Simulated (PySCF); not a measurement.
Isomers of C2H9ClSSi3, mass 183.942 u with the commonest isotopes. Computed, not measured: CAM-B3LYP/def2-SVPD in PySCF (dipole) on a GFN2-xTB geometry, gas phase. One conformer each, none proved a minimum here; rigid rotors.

Question: Order these by rotational constant B, largest first.
A. `[CH2:1]=[CH:2][Si@@H:3]([Cl:4])[SiH2:5][S:6][SiH3:7]` with C1–C2–Si3–Cl4 -154°, C2–Si3–Si5–S6 61°, Si3–Si5–S6–Si7 167°
B. `[Cl:1][SiH2:2][Si@@H:3]1[CH2:4][SiH2:5][CH2:6][S:7]1` with Cl1–Si2–Si3–C4 -69°, Si2–Si3–C4–Si5 -121°, Si3–C4–Si5–C6 -19°, C4–Si5–C6–S7 40°, Si5–C6–S7–Si3 -40°
C. `[SiH3:1][C@@H:2]1[CH2:3][S:4][Si@H:5]1[SiH2:6][Cl:7]` with S4–Si5–Si6–Cl7 -179°, Si1–C2–C3–S4 -133°, C2–C3–S4–Si5 7°, C3–S4–Si5–Si6 -123°, Si1–C2–Si5–S4 128°
D. `[CH3:1][S:2][Si@@H:3]1[CH2:4][SiH2:5][Si@H:6]1[Cl:7]` with C1–S2–Si3–C4 168°

Answer: D (691.9 MHz), C (610.7 MHz), B (521.8 MHz), A (466.5 MHz).

Question: Order these by dipole moment, smallest first.
A. `[SiH3:1][C@@H:2]1[CH2:3][S:4][Si@H:5]1[SiH2:6][Cl:7]` with S4–Si5–Si6–Cl7 -179°, Si1–C2–C3–S4 -133°, C2–C3–S4–Si5 7°, C3–S4–Si5–Si6 -123°, Si1–C2–Si5–S4 128°
B. `[Cl:1][SiH2:2][Si@@H:3]1[CH2:4][SiH2:5][CH2:6][S:7]1` with Cl1–Si2–Si3–C4 -69°, Si2–Si3–C4–Si5 -121°, Si3–C4–Si5–C6 -19°, C4–Si5–C6–S7 40°, Si5–C6–S7–Si3 -40°
C. `[CH3:1][S:2][Si@@H:3]1[CH2:4][SiH2:5][Si@H:6]1[Cl:7]` with C1–S2–Si3–C4 168°

Answer: C (0.46 D), A (1.29 D), B (1.92 D).

Question: Order these by radius of gyration √(Σ m r²/M), largest first.
A. `[Cl:1][SiH2:2][Si@@H:3]1[CH2:4][SiH2:5][CH2:6][S:7]1` with Cl1–Si2–Si3–C4 -69°, Si2–Si3–C4–Si5 -121°, Si3–C4–Si5–C6 -19°, C4–Si5–C6–S7 40°, Si5–C6–S7–Si3 -40°
B. `[CH3:1][S:2][Si@@H:3]1[CH2:4][SiH2:5][Si@H:6]1[Cl:7]` with C1–S2–Si3–C4 168°
C. `[CH2:1]=[CH:2][Si@@H:3]([Cl:4])[SiH2:5][S:6][SiH3:7]` with C1–C2–Si3–Cl4 -154°, C2–Si3–Si5–S6 61°, Si3–Si5–S6–Si7 167°

Answer: C (2.687 Å), A (2.522 Å), B (2.395 Å).

```
                        SMILES  point group  Ia (u·Å²)  Ib (u·Å²)  Ic (u·Å²)      κ  μa (D)  μb (D)  μc (D)
    Cl[SiH2][Si@@H]1C[SiH2]CS1           C1     243.13     968.49    1129.10  -0.91    1.53    1.16    0.07
[SiH3][C@@H]1CS[Si@H]1[SiH2]Cl           C1     378.24     827.58    1135.43  -0.63    0.56    0.66    0.95
    CS[Si@@H]1C[SiH2][Si@H]1Cl           C1     385.89     730.38     994.36  -0.54    0.44    0.06    0.10
   C=C[Si@@H](Cl)[SiH2]S[SiH3]           C1     271.85    1083.31    1301.77  -0.89    1.23    0.42    0.32
```

Time and hardware: 4 timed runs behind this (TDDFT CAM-B3LYP/def2-SVPD; inputs of 16 atoms) needed 59 s to 2.2 min of wall time each, on one thread of Arm Neoverse N1 or Arm Neoverse V2. The hosts were shared, so the times are rough.
